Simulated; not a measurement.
Sr27+, configuration [Ne] 3d1 (not the ground configuration).

Method: scalar-relativistic Kohn-Sham, TASK exchange with Perdew-Wang LDA correlation, spin-polarised, spherical densities, finite nucleus; open shells are filled with parallel spins first (spin-orbit coupling, left out, can overturn this in heavy ions); meta-GGA in the generalised Kohn-Sham scheme; Fermi nuclear charge, rms radius 4.224 fm; computed with a radial shooting solver on a logarithmic mesh with Libxc functionals.

Energy parts (Ry):
| part | energy |
|---|---|
| total | -5316.59319 |
| kinetic | 5472.47180 |
| electron-nucleus | -11467.06776 |
| Hartree | 805.60574 |
| exchange-correlation | -127.60296 |

Orbitals (lengths in bohr, moments of r in powers of bohr; r(max) is where P^2 peaks):
\begin{tabular}{lrrrr}
orbital & occ. & eigenvalue (Ry) & <1/r> & r(max) \\ \hline
1s down & 1 & -1274.088 & 38.99 & 0.02553 \\
1s up & 1 & -1274.075 & 38.99 & 0.02553 \\
2s up & 1 & -253.7673 & 8.866 & 0.1440 \\
2s down & 1 & -253.3432 & 8.884 & 0.1439 \\
2p up & 3 & -236.9002 & 8.633 & 0.1148 \\
2p down & 3 & -236.6303 & 8.649 & 0.1147 \\
3d up & 1 & -87.29957 & 3.318 & 0.3016 \\
\end{tabular}

The highest occupied level is 3d up at -1187.8 eV. The spin density at the nucleus is -11.23 e/bohr^3 (1s 0.48, 2s -11.71). Summed over all electrons, <r^2> = 0.3751 bohr^2, which gives a Langevin (diamagnetic) susceptibility term of -0.297 x 10^-6 cm^3/mol.

Empty levels of this run are not shown, since the potential may be unsettled where no density lies.

Timing: the calculation behind this took 0.08 s of wall time on one thread (processor not recorded).
